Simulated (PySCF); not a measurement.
Finite-field polarisability of Po⁺ (polonium, charge +1)

[Xe] 4f14 5d10 6s2 6p3, high-spin 4S determinant. Computed with PySCF 2.14 in aug-cc-pwCVTZ-PP with ECP60MDF, with scalar relativity through the core potential. Frozen: 5s2 5p6 5d10. Energy changes in a uniform field (μhartree):

```csv
axis,F (au),HF,MP2,CCSD,CCSD(T)
x,0.0028,-98.663,-98.847,-99.006,-99.085
x,0.0056,-394.782,-395.520,-396.157,-396.472
```

Problem. Derive α along x at CCSD(T) from the two fields.

Solution. With ΔE = −αF²/2 − γF⁴/24, α = −(16 ΔE(F) − ΔE(2F))/(6F²) = 25.27 bohr³.

Problem. And the mean polarisability at each level?

Solution. HF 25.17, MP2 25.21, CCSD 25.25, CCSD(T) 25.27 bohr³.

Spin-orbit coupling is strong in this species (close to jj coupling), so the high-spin LS determinant is a model state, not a physical level.
